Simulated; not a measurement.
Results of a calculation; reference values are marked as such.
Po9+, 75 electrons, occupied as [Xe] 4f14 5d7. Level of theory: Dirac Kohn-Sham, PBE, spin-unpolarised, spherical densities, finite nucleus; open shells fill j = l - 1/2 first; Fermi nuclear charge, rms radius 5.5628 fm (a radial shooting solver on a logarithmic mesh with Libxc functionals).

Unscreened Slater integrals over Kohn-Sham orbitals (cm^-1). Large and small components are both included.

\begin{tabular}{lr}
integral & value \\ \hline
F0(5d5/2,5d5/2) & 182900 \\
F2(5d5/2,5d5/2) & 97928 \\
F4(5d5/2,5d5/2) & 66694 \\
F0(5d5/2,5d3/2) & 185070 \\
F2(5d5/2,5d3/2) & 98966 \\
G2(5d5/2,5d3/2) & 98781 \\
G4(5d5/2,5d3/2) & 67277 \\
F0(5d5/2,5p3/2) & 196450 \\
F2(5d5/2,5p3/2) & 103340 \\
G1(5d5/2,5p3/2) & 128810 \\
G3(5d5/2,5p3/2) & 81279 \\
F0(5d5/2,5p1/2) & 202650 \\
G3(5d5/2,5p1/2) & 75663 \\
F0(5d3/2,5d3/2) & 187340 \\
F2(5d3/2,5d3/2) & 100200 \\
F0(5d3/2,5p3/2) & 199310 \\
F2(5d3/2,5p3/2) & 105570 \\
G1(5d3/2,5p3/2) & 132920 \\
G3(5d3/2,5p3/2) & 83896 \\
F0(5d3/2,5p1/2) & 205910 \\
G1(5d3/2,5p1/2) & 126030 \\
F0(5p3/2,5p3/2) & 214550 \\
F2(5p3/2,5p3/2) & 116390 \\
F0(5p3/2,5p1/2) & 223380 \\
G2(5p3/2,5p1/2) & 116930 \\
F0(5p1/2,5p1/2) & 233990 \\
\end{tabular}

Time and hardware: the run behind this needed 0.13 s of wall time on one thread (processor not recorded).
